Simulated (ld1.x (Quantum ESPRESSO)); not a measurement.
## Logarithmic derivatives: americium, TM

* Element: Am (Z = 95)
* Generator: ld1.x (Quantum ESPRESSO) 7.5
* Type: norm-conserving Troullier–Martins (Kleinman–Bylander form)
* Functional: PBEsol
* Relativity: fully relativistic
* Frozen core: [Xe] 4f14 5d10
* Valence charge: 17
* Reference configuration: 5f7 6s2 6p6 6d1 7s1 7p0
* Partial waves: 6p (bound): rc 2.90 bohr; 6d (bound): rc 2.45 bohr; 5f (bound): rc 1.00 bohr; 6s (bound): rc 2.05 bohr
* Local potential: the s channel
* Core correction: a·sin(br)/r model core inside 0.60 bohr

Open shells are filled in proportion to 2j + 1 (rel_dist='average').

Occupied shells without a wave of their own: 7s. They enter only through the test configuration that unscreens the potential, and ld1.x also counts them in the model core charge.

The phase is arctan(r·u′/u) with u = r·R(r), unwrapped; energies in Ry, scanned from -6 to 5 Ry. A pole is an energy at which the radial function vanishes at the test radius. The pseudo phase is shifted by a multiple of π to meet the all-electron one at the reference energy, and phase errors are pseudo minus all-electron; the curves can meet again beyond the range given. Levels narrower than the energy grid can be missing from the lists of poles.

| channel | radius (bohr) | reference energy (Ry) | poles, all-electron | poles, pseudo | unbroken range about the reference energy with phases within 0.05 rad | phase error 1 Ry above the reference energy (rad) |
| --- | --- | --- | --- | --- | --- | --- |
| s | 3.17 | -3.69 | -3.66, 1.90 | -3.66, 1.12 | below -0.9 | -0.001 |
| p1/2 | 3.17 | -2.25 | -2.17, 2.89 | -2.17, 3.27 | below 0.2 | +0.001 |
| p3/2 | 3.17 | -1.47 | -1.28, 3.80 | -1.28, 2.99 | below 0.3 | -0.008 |
| d3/2 | 3.17 | -0.09 | 0.72 | 0.72 | below 2.2 | -0.003 |
| d5/2 | 3.17 | -0.07 | 0.86 | 0.85 | below 2.3 | -0.003 |
| f5/2 | 3.17 | -0.20 | -0.13, 3.54 | -0.13, 3.42 | below 1.2 | -0.012 |
| f7/2 | 3.17 | -0.11 | -0.04, 3.61 | -0.04, 3.48 | below 1.2 | -0.014 |

An occupied level of the Bessel-basis test differs from the generator's by 1.05 Ry, so cutoffs and ghosts were not judged. The potential misses its own reference levels by up to 0.7 eV. ld1.x takes every shell without a wave as core, so the model core holds the 7s electrons as well and exchange and correlation see them twice. This cancels in the reference configuration, but the file is broken for other ones, and its errors say nothing about a proper core correction.

Phases in the s channel:

| E (Ry) | all-electron | pseudo |
| --- | --- | --- |
| -6.00 | 1.431 | 1.431 |
| -5.74 | 1.427 | 1.427 |
| -5.48 | 1.422 | 1.422 |
| -5.22 | 1.417 | 1.417 |
| -4.96 | 1.412 | 1.411 |
| -4.70 | 1.405 | 1.405 |
| -4.44 | 1.396 | 1.396 |
| -4.18 | 1.384 | 1.383 |
| -3.92 | 1.354 | 1.353 |
| -3.66 | -1.582 | -1.582 |
| -3.40 | -1.734 | -1.734 |
| -3.14 | -1.756 | -1.757 |
| -2.88 | -1.772 | -1.773 |
| -2.62 | -1.788 | -1.790 |
| -2.36 | -1.806 | -1.808 |
| -2.10 | -1.827 | -1.831 |
| -1.84 | -1.853 | -1.859 |
| -1.58 | -1.887 | -1.897 |
| -1.32 | -1.934 | -1.951 |
| -1.06 | -2.003 | -2.036 |
| -0.80 | -2.113 | -2.189 |
| -0.54 | -2.317 | -2.526 |
| -0.28 | -2.750 | -3.300 |
| -0.02 | -3.506 | -4.059 |
| 0.24 | -4.078 | -4.388 |
| 0.50 | -4.348 | -4.542 |
| 0.76 | -4.486 | -4.631 |
| 1.02 | -4.570 | -4.692 |
| 1.28 | -4.626 | -4.741 |
| 1.54 | -4.668 | -4.784 |
| 1.80 | -4.701 | -4.827 |
| 2.06 | -4.730 | -4.876 |
| 2.32 | -4.755 | -4.941 |
| 2.58 | -4.780 | -5.038 |
| 2.84 | -4.804 | -5.223 |
| 3.10 | -4.830 | -5.690 |
| 3.36 | -4.860 | -6.705 |
| 3.62 | -4.896 | -7.309 |
| 3.88 | -4.943 | -7.532 |
| 4.14 | -5.009 | -7.640 |
| 4.40 | -5.112 | -7.704 |
| 4.66 | -5.302 | -7.747 |
| 4.92 | -5.718 | -7.779 |

Time and hardware: the calculation behind this needed 3.3 s (wall time) on one thread (processor not recorded).
